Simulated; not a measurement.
Rf, 104 electrons, occupied as [Rn] 5f14 6d4 (not the ground configuration). Method: Dirac Kohn-Sham, PBE, spin-unpolarised, spherical densities, finite nucleus; open shells fill j = l - 1/2 first; Fermi nuclear charge, rms radius 5.95 fm (estimated from 0.836 A^(1/3) + 0.57 fm); computed with a radial shooting solver on a logarithmic mesh with Libxc functionals.

Unscreened Slater integrals over Kohn-Sham orbitals (cm^-1). Large and small components are both included. Empty in this configuration: 7s1/2.

integral,value
"F0(6d3/2,6d3/2)",68402
"F2(6d3/2,6d3/2)",32897
"F0(6d3/2,5f7/2)",91981
"F2(6d3/2,5f7/2)",23500
"G3(6d3/2,5f7/2)",8536.5
"G5(6d3/2,5f7/2)",6418.3
"F0(6d3/2,5f5/2)",92267
"F2(6d3/2,5f5/2)",22735
"G1(6d3/2,5f5/2)",10208
"G3(6d3/2,5f5/2)",7802.9
"F0(6d3/2,6p3/2)",86370
"F2(6d3/2,6p3/2)",37154
"G1(6d3/2,6p3/2)",40962
"G3(6d3/2,6p3/2)",25011
"F0(6d3/2,7s1/2)",61654
"G2(6d3/2,7s1/2)",25257
"F0(5f7/2,5f7/2)",207700
"F2(5f7/2,5f7/2)",102950
"F4(5f7/2,5f7/2)",67389
"F6(5f7/2,5f7/2)",49578
"F0(5f7/2,5f5/2)",210980
"F2(5f7/2,5f5/2)",104680
"F4(5f7/2,5f5/2)",68580
"G2(5f7/2,5f5/2)",104460
"G4(5f7/2,5f5/2)",68461
"G6(5f7/2,5f5/2)",50396
"F0(5f7/2,6p3/2)",148990
"F2(5f7/2,6p3/2)",60183
"G2(5f7/2,6p3/2)",34288
"G4(5f7/2,6p3/2)",25834
"F0(5f7/2,7s1/2)",74755
"G3(5f7/2,7s1/2)",3129.7
"F0(5f5/2,5f5/2)",214420
"F2(5f5/2,5f5/2)",106600
"F4(5f5/2,5f5/2)",69924
"F0(5f5/2,6p3/2)",150080
"F2(5f5/2,6p3/2)",59280
"G2(5f5/2,6p3/2)",32208
"G4(5f5/2,6p3/2)",24516
"F0(5f5/2,7s1/2)",74910
"G3(5f5/2,7s1/2)",2921.8
"F0(6p3/2,6p3/2)",127320
"F2(6p3/2,6p3/2)",69173
"F0(6p3/2,7s1/2)",71876
"G1(6p3/2,7s1/2)",9156.3
"F0(7s1/2,7s1/2)",58012

Timing: the calculation behind this took 0.29 s on one thread (processor not recorded).
